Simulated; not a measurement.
Reactions of C2H5FO2Si (`C=C(F)[SiH](O)O`).

Calculated with an electronic-structure code (gas phase, PBE0-D4/def2-TZVP geometries, no zero-point term in ΔE). CBS: MP2 limit from def2 TZ/QZ plus the TZ coupled-cluster correction, frozen cores. This one scheme is used for every species, atoms too. Functionals use def2-TZVPP. B3LYP here is the variant with VWN-RPA as its local correlation; programs differ in this. Open shells (•) are unrestricted, without spin–orbit coupling. Spin–orbit coupling would lower the free atoms: a little for C, F, O, Si. Bonds to Ge are less sure, by a few kJ/mol each and by 10 to 20 or more in all where they break to atoms, as the def2 sets lack core-valence functions. Scalar relativity is left out up to krypton. Each species was taken in one conformer, which may not be the lowest.

| reaction | ωB97M-V (kJ/mol) | B3LYP-D4 (kJ/mol) |
| --- | --- | --- |
| `C=C(F)[SiH](O)O` + `N[SiH3]` → `C=C(F)N[SiH3]` + `O[SiH2]O` | 21 | 18 |
| `C=C(F)[SiH](O)O` → 2 C• + F• + 5 H• + 2 O• + Si• | 4473 | 4444 |
| `C=C(F)[SiH](O)O` + `N[SiH](Cl)Cl` → `O[SiH](O)N[SiH](Cl)Cl` + `C=CF` | -81 | -81 |
| `C=C(F)[SiH](O)O` + H–F → `C=C(F)[SiH](O)F` + H₂O | -42 | -42 |
| `C=C(F)[SiH](O)O` → `C=C[Si](O)(O)F` | -238 | -234 |
| `C=C(F)[SiH](O)O` + CH₃SH → `CS[SiH](O)O` + `C=CF` | -66 | -66 |
| `C=C(F)[SiH](O)O` → `CC(=O)O[SiH2]F` | -115 | -114 |
| `C=C(F)[SiH](O)O` → `C=C(O)F` + `O[SiH]` | 328 | 328 |
| `C=C(F)[SiH](O)O` + `[NH2][GeH3]` → `O[SiH](O)[NH][GeH3]` + `C=CF` | -84 | -83 |
| `C=C(F)[SiH](O)O` + `O[SiH](S)Cl` → `O[SiH](O)S[SiH](O)Cl` + `C=CF` | -77 | -78 |

Problem. Give the CCSD(T)/CBS values in the same order. (Estimate.)

Solution. Computed: 25, 4471, -82, -41, -247, -68, -110, 343, -86, -78 kJ/mol.

Largest T1 diagnostic: 0.016, for `O[SiH]`.

Wall-clock times of runs on species here (2 to 12 atoms): PBE0-D4/def2-TZVPP single point (20 runs), 0.15 to 13 s each on 2 to 4 threads, plus one NVIDIA H100 GPU for 3 of the runs; PBE0-D4/def2-TZVP vibrational analysis (16 runs), 0.8 s to 4.9 min each on 2 to 4 threads. They ran on various AMD EPYC, Arm Neoverse and Intel Xeon processors (where recorded). Some hosts and some GPUs were shared, and the program was a development build.
